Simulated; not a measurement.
Results of a calculation; reference values are marked as such.
Fr3+, 84 electrons, occupied as [Hg] 6p4.

Level of theory: scalar-relativistic Kohn-Sham, SCAN, spin-polarised, spherical densities, finite nucleus; open shells are filled with parallel spins first (spin-orbit coupling, left out, can overturn this in heavy ions); meta-GGA in the generalised Kohn-Sham scheme; Fermi nuclear charge, rms radius 5.6951 fm (a radial shooting solver on a logarithmic mesh with Libxc functionals).

Energy parts (eV):
part                       energy
total                  -659876.94
kinetic                 759117.52
electron-nucleus      -1654631.06
Hartree                 247298.34
exchange-correlation    -11661.74

Orbitals (lengths in bohr, moments of r in powers of bohr; <r^-3> diverges for s and p1/2; r(max) is where P^2 peaks):
\begin{tabular}{lrrrrr}
orbital & occ. & eigenvalue (eV) & r(max) & <1/r> & <r^-3> \\ \hline
1s up & 1 & -101452.2 & 0.008953 & 111.3 & - \\
1s down & 1 & -101452.1 & 0.008953 & 111.3 & - \\
2s up & 1 & -18616.62 & 0.05249 & 26.23 & - \\
2s down & 1 & -18616.58 & 0.05249 & 26.23 & - \\
2p up & 3 & -15742.84 & 0.04426 & 22.51 & 37610 \\
2p down & 3 & -15742.78 & 0.04426 & 22.51 & 37610 \\
3s up & 1 & -4628.328 & 0.1481 & 9.710 & - \\
3s down & 1 & -4628.283 & 0.1481 & 9.710 & - \\
3p up & 3 & -3814.467 & 0.1495 & 8.644 & 8934 \\
3p down & 3 & -3814.414 & 0.1495 & 8.644 & 8934 \\
3d up & 5 & -3043.943 & 0.1223 & 8.060 & 1038 \\
3d down & 5 & -3043.883 & 0.1223 & 8.060 & 1038 \\
4s up & 1 & -1148.714 & 0.3316 & 4.206 & - \\
4s down & 1 & -1148.653 & 0.3316 & 4.206 & - \\
4p up & 3 & -881.1971 & 0.3516 & 3.751 & 2272 \\
4p down & 3 & -881.1432 & 0.3516 & 3.751 & 2272 \\
4d up & 5 & -589.7674 & 0.3560 & 3.382 & 237.9 \\
4d down & 5 & -589.6902 & 0.3560 & 3.382 & 238.0 \\
4f up & 7 & -274.6539 & 0.3147 & 3.018 & 51.06 \\
4f down & 7 & -274.5436 & 0.3147 & 3.019 & 51.07 \\
5s up & 1 & -253.0986 & 0.7044 & 1.834 & - \\
5s down & 1 & -253.0590 & 0.7045 & 1.832 & - \\
5p down & 3 & -174.2513 & 0.7833 & 1.586 & 480.9 \\
5p up & 3 & -174.2195 & 0.7824 & 1.587 & 481.9 \\
5d up & 5 & -86.4152 & 0.9028 & 1.275 & 38.50 \\
5d down & 5 & -86.2116 & 0.9032 & 1.280 & 38.76 \\
6s up & 1 & -56.1877 & 1.571 & 0.7512 & - \\
6s down & 1 & -53.9990 & 1.553 & 0.7637 & - \\
6p up & 3 & -38.1582 & 1.860 & 0.6183 & 74.22 \\
6p down & 1 & -35.9216 & 1.864 & 0.6147 & 73.54 \\
\end{tabular}

The highest occupied level is 6p down at -35.922 eV. The density falls to 0.001 e/bohr^3 at r = 3.75 bohr. The electron density at the nucleus is 4.457e+06 e/bohr^3 (large components only).

Empty levels of this run are not shown, since the potential may be unsettled where no density lies.

Run time: the calculation behind this took 0.5 s (wall time) on one thread (processor not recorded).
